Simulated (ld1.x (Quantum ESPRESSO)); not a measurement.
Results of a calculation; reference values are marked as such.
**Pseudopotentials across the periodic table**

Generated with ld1.x 7.5 (TM, RRKJ, ultrasoft, PAW), atompaw 4.2 or ONCVPSP 4.0.1. The cutoff is in Ry: for ld1.x and atompaw files where the sum of valence levels is converged to 10 mRy in a Bessel basis, for ONCV files where the hardest occupied wave has 1 mHa per electron of residual kinetic energy. The error is the largest all-electron minus pseudo excitation energy over each file’s own four to seven test configurations (ionisations up to +4, promotions, holes and added fractions of an electron), all of which were solved. The labels leave out finer settings (local radius, basis sizes, second energies), which also bear on the numbers. Spin-polarised tests are not counted. The rows are a selection from randomly drawn settings: files with unsolved tests, undetermined cutoffs or missed reference levels are left out.

A true bound ghost makes a file unfit for plane-wave use even where its test errors are small: the radial tests pick states by their node count and pass the ghost by.

| element | potential | cutoff (Ry) | largest error (meV) | bound ghosts |
| --- | --- | --- | --- | --- |
| Si | TM, PBEsol, scalar-relativistic, rc 1.15/1.65/1.35 (spd), local s, core correction yes, reference 3s2 3p0 | 60 | +48 | none |
| Ni | PAW, LDA (PZ), scalar-relativistic, rc 1.10/1.30/1.40 (spd), local smoothed, core correction yes, reference 3s2 3p6 3d8 4s2 4p0 | 80 | -32 | none |
| Kr | TM, LDA (PZ), non-relativistic, rc 1.30/1.25/1.30 (spd), local p, core correction no, reference 4s2 4p6 | 80 | +179 | d |
| Sb | TM semilocal, LDA (PZ), scalar-relativistic, rc 2.00/1.80 (sp), local s, core correction yes, reference 5s2 5p3 | 30 | -141 | none |
| Ba | TM, PBEsol, fully relativistic, rc 3.75/4.00/3.95 (spd), local s, core correction no, reference 5d0.5 6s1.5 6p0 | 8 | +186 | none |
| Ra | TM semilocal, LDA (PZ), scalar-relativistic, rc 3.30/3.75/3.70 (spd), local p, core correction yes, reference 6d0 7s1.5 7p0.5 | 6 | +64 | none |
| Es | TM semilocal, LDA (PZ), scalar-relativistic, rc 3.50/4.05/3.40/1.20 (spdf), local d, core correction no, reference 5f11 6d0 7s2 7p0 | 180 | -2433 | none |

(1) Fill in the row for Be: ultrasoft, PBE, non-relativistic, rc 2.25/4.80/4.10 (spd), local smoothed, core correction no, reference 2s2 2p0.

(2) Fill in the row for B: TM, PBE, scalar-relativistic, rc 0.90/3.18 (sp), local smoothed, core correction yes, reference 2s1.5 2p0.

## Answers

(1) cutoff 6 Ry, largest error -263 meV, bound ghosts: none.

(2) cutoff 80 Ry, largest error +356 meV, bound ghosts: none.

Time and hardware: 9 timed runs behind this took 0.64 to 4.6 s of wall time each (median 1.4 s), on one thread (processor not recorded).
